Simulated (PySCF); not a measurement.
A species of formula C8H10F2 has this rotational fingerprint, computed with PBE0/pcSseg-1 in PySCF (dipole) on a GFN2-xTB geometry, gas phase:

* Rotational constants: A = 1974, B = 1001, C = 751.6 MHz
* Dipole components: |μa| = 0.64 D, |μb| = 0.14 D, |μc| = 0.33 D
* Inertial defect: -88.73 u·Å²
* κ: -0.59

Question: Which candidate fits, each taken in the one conformer that was computed?
A. `[CH2:1]=[CH:2]/[C:3]([CH:4]=[C:5]([F:6])[F:7])=[CH:8]\[CH2:9][CH3:10]` with C1–C2–C3–C4 43°, C2–C3–C4–C5 25°, C3–C8–C9–C10 -109°
B. `[CH2:1]=[CH:2][C@@H:3]1[C@@:4]2([F:5])[CH2:6][CH2:7][C@:8]1([F:9])[CH2:10]2` with C1–C2–C3–C4 -145°
C. `[CH3:1][C@@:2]1([F:3])[CH:4]=[CH:5][C:6]([CH2:7][F:8])=[CH:9][CH2:10]1` with C5–C6–C7–F8 173°, C1–C2–C4–C5 150°, C4–C5–C6–C7 171°, C6–C9–C10–C2 22°, C1–C2–C10–C9 -158°
D. `[CH2:1]=[CH:2][C:3](=[CH2:4])[C:5](=[CH2:6])[CH2:7][CH:8]([F:9])[F:10]` with C1–C2–C3–C4 -173°, C2–C3–C5–C6 66°, C3–C5–C7–C8 69°, C5–C7–C8–F9 69°
E. `[CH2:1]=[C:2](/[CH:3]=[CH:4]\[F:5])[C:6](=[CH2:7])[CH2:8][CH2:9][F:10]` with C1–C2–C3–C4 165°, C1–C2–C6–C7 117°, C2–C6–C8–C9 -73°, C6–C8–C9–F10 178°
F. `[F:1][C@@H:2]1[CH2:3][CH:4]=[C:5]1[C@H:6]([F:7])[CH:8]1[CH2:9][CH2:10]1` with C4–C5–C6–F7 39°, C5–C6–C8–C9 -76°

Answer: F. It is F[C@@H]1CC=C1[C@H](F)C1CC1, an asymmetric top, point group C1. The candidates at the same level (rigid rotor, commonest isotopes):

```json
{"SMILES": "C=C[C@@H]1[C@@]2(F)CC[C@]1(F)C2", "A (MHz)": "1644", "B (MHz)": "1411", "C (MHz)": "950.6", "μa (D)": "0.98", "μb (D)": "0.24", "μc (D)": "0.64", "Δ (u·Å²)": "-134.08", "point group": "C1", "rotor": "asymmetric top"}
{"SMILES": "C=CC(=C)C(=C)CC(F)F", "A (MHz)": "1792", "B (MHz)": "911.6", "C (MHz)": "846.5", "μa (D)": "1.92", "μb (D)": "0.81", "μc (D)": "0.06", "Δ (u·Å²)": "-239.41", "point group": "C1", "rotor": "asymmetric top"}
{"SMILES": "F[C@@H]1CC=C1[C@H](F)C1CC1", "A (MHz)": "1974", "B (MHz)": "1001", "C (MHz)": "751.6", "μa (D)": "0.64", "μb (D)": "0.14", "μc (D)": "0.33", "Δ (u·Å²)": "-88.73", "point group": "C1", "rotor": "asymmetric top"}
{"SMILES": "C[C@@]1(F)C=CC(CF)=CC1", "A (MHz)": "3113", "B (MHz)": "748.0", "C (MHz)": "690.3", "μa (D)": "0.65", "μb (D)": "1.18", "μc (D)": "1.79", "Δ (u·Å²)": "-105.82", "point group": "C1", "rotor": "near-prolate asymmetric top"}
{"SMILES": "C=C(/C=C\\F)C(=C)CCF", "A (MHz)": "1577", "B (MHz)": "955.7", "C (MHz)": "814.4", "μa (D)": "2.68", "μb (D)": "0.48", "μc (D)": "0.37", "Δ (u·Å²)": "-228.72", "point group": "C1", "rotor": "asymmetric top"}
{"SMILES": "C=C/C(C=C(F)F)=C\\CC", "A (MHz)": "2364", "B (MHz)": "669.4", "C (MHz)": "576.6", "μa (D)": "1.76", "μb (D)": "0.06", "μc (D)": "0.41", "Δ (u·Å²)": "-92.18", "point group": "C1", "rotor": "asymmetric top"}
```

`C=C(/C=C\F)C(=C)CCF` has A 20 % too low; `C=C[C@@H]1[C@@]2(F)CC[C@]1(F)C2` has B 41 % too high; `C=C/C(C=C(F)F)=C\CC` has B 33 % too low; `C=CC(=C)C(=C)CC(F)F` has C 13 % too high; `C[C@@]1(F)C=CC(CF)=CC1` has A 58 % too high. No structure here is proved a minimum.

Timing: 6 timed runs behind this (PBE0/pcSseg-1 NMR shielding; inputs of 20 atoms) needed 38 s to 3.6 min of wall time each (median 67 s), on one thread of various Arm Neoverse and Intel Xeon processors. The hosts were shared, so the times are rough.
